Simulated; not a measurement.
All-electron atom: Th3+ in [Rn] 5f1 (the NIST ground configuration). All-electron calculation, Dirac Kohn-Sham, PBE, spin-unpolarised, spherical densities, finite nucleus; open shells fill j = l - 1/2 first; Fermi nuclear charge, rms radius 5.7848 fm. Program: a radial shooting solver on a logarithmic mesh with Libxc functionals.

Normalised radial functions P(r) = r R(r) (large component), r in bohr:

```
   r/bohr * 5d5/2, o 6s1/2, + 6p3/2 (the largest magnitude, 1.19, reaches the edge; | marks zero, & curves that meet)
 0.002096                             & o
 0.002441                             & o
 0.002819                             & o
 0.003281                             &  o
  0.00379                             &  o
 0.004377                             &  o
 0.005095                             &  o
 0.005884                             *+ o
  0.00685                             *+ o
 0.007911                             *+ o
  0.00921                             *+o
  0.01064                             *+o
  0.01238                             *o+
   0.0143                             *o+
  0.01665                             o*+
  0.01923                            o|* +
  0.02238                           o |* +
  0.02585                          o  | *+
  0.02985                         o   |  *+
  0.03475                         o   |  &
  0.04014                         o   |  +*
  0.04672                         o   |  +  *
  0.05396                           o | +    *
  0.06282                            o+        *
  0.07255                            +| o       *
  0.08446                          +  |   o     *
  0.09754                         +   |    o    *
   0.1136                        +    |     o  *
   0.1311                         +   |    o*
   0.1514                          +  | *o
   0.1763                          * o+
   0.2036                     *  o    |  +
    0.237                 *   o       |    +
   0.2738              *      o       |      +
   0.3187               *       o     |     +
   0.3681                   *        o|   +
   0.4285                          * +|     o
   0.4948                       +     |     *    o
   0.5761                    +        |           o  *
   0.6653                   +         |         o           *
   0.7745                     +       |  o                       *
   0.8945                        o +  |                          *
    1.033               o             |   +                   *
    1.203         o                   |          +        *
    1.389       o                     |             * +
    1.617        o                    |        *         +
    1.867            o                |    *             +
    2.174                 o           |  *             +
    2.511                     o       |*           +
    2.923                         o   *        +
    3.375                           o *     +
    3.929                            o*  +
    4.538                             &+
    5.283                             &
    6.101                             &
```

5d5/2: eigenvalue -105.55 eV, 2 radial nodes at r = 0.163, 0.449 bohr, <r> = 0.946 bohr, 90 % of the charge inside 1.38 bohr. 6s1/2: eigenvalue -64.718 eV, 5 radial nodes at r = 0.0160, 0.0656, 0.169, 0.373, 0.817 bohr, <r> = 1.55 bohr, 90 % of the charge inside 2.19 bohr. 6p3/2: eigenvalue -40.758 eV, 4 radial nodes at r = 0.0640, 0.180, 0.416, 0.955 bohr, <r> = 1.93 bohr, 90 % of the charge inside 2.76 bohr.

Run time: the run behind this took 0.17 s on one thread (processor not recorded).
